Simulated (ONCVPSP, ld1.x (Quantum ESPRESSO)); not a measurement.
**Pseudopotentials across the periodic table**

Generated with ld1.x 7.5 (TM, RRKJ, ultrasoft, PAW), atompaw 4.2 or ONCVPSP 4.0.1. The cutoff is in Ry: for ld1.x and atompaw files where the sum of valence levels is converged to 10 mRy in a Bessel basis, for ONCV files where the hardest occupied wave has 1 mHa per electron of residual kinetic energy. The error is the largest all-electron minus pseudo excitation energy over each file’s own four to seven test configurations (ionisations up to +4, promotions, holes and added fractions of an electron), all of which were solved. The labels leave out finer settings (local radius, basis sizes, second energies), which also bear on the numbers. Spin-polarised tests are not counted. The rows are a selection from randomly drawn settings: files with unsolved tests, undetermined cutoffs or missed reference levels are left out.

A true bound ghost makes a file unfit for plane-wave use even where its test errors are small: the radial tests pick states by their node count and pass the ghost by.

```tsv
element	potential	cutoff (Ry)	largest error (meV)	bound ghosts
He	ultrasoft, PBE, non-relativistic, rc 0.75 (s), local smoothed, core correction no, reference 1s1.5	60	+6.9	none
N	ONCV, revPBE, scalar-relativistic, rc 1.00/1.45/1.50 (spd), local smoothed, core correction yes, reference 2s2 2p2, qcut 6/11.5/6.3, projectors 2/2/2	168	+263	none
S	ONCV, PBE, scalar-relativistic, rc 1.35/1.35 (sp), local p, core correction yes, reference 3s2 3p3, qcut 6.1/5.5, projectors 1/0	27	+46	none
Ga	TM, PBEsol, scalar-relativistic, rc 1.65/2.25 (sp), local s, core correction yes, reference 4s2 4p1	15	-190	none
Kr	ONCV, PBE, scalar-relativistic, rc 1.35/1.65/1.05 (spd), local smoothed, core correction yes, reference 3d10 4s2 4p4.5, qcut 4.3/5.2/13.1, projectors 2/2/2	158	+5.4	s
Hg	TM, PBE, fully relativistic, rc 1.82/1.30/1.86 (spd), local s, core correction yes, reference 5p6 5d10 6s2 6p0	110	-793	none
Fr	ONCV, revPBE, scalar-relativistic, rc 3.20/4.00/4.25 (spd), local smoothed, core correction yes, reference 6s2 6p6 7s0.5 7p0.5, qcut 4.2/3.8/2.2, projectors 2/2/2	10	-189	none
```

(1) Fill in the row for Gd: ONCV, LDA (Perdew-Zunger), scalar-relativistic, rc 2.40/2.30/3.70 (spd), local smoothed, core correction yes, reference 5s2 5p6 5d1 6s1, qcut 6.3/7/4.1, projectors 2/3/2.

(2) Fill in the row for Os: ONCV, PBE, scalar-relativistic, rc 2.70/2.00/2.00/2.50 (spdf), local d, core correction yes, reference 5p6 5d6.5 6s1.5, qcut 1.9/7.3/6.6/4.4, projectors 1/2/0/2.

Answers

(1) cutoff 24 Ry, largest error -236 meV, bound ghosts: none.

(2) cutoff 42 Ry, largest error -209 meV, bound ghosts: s.

Timing: 9 timed runs behind this needed 1.4 to 7.7 s of wall time each (median 4 s), on one thread (processor not recorded).
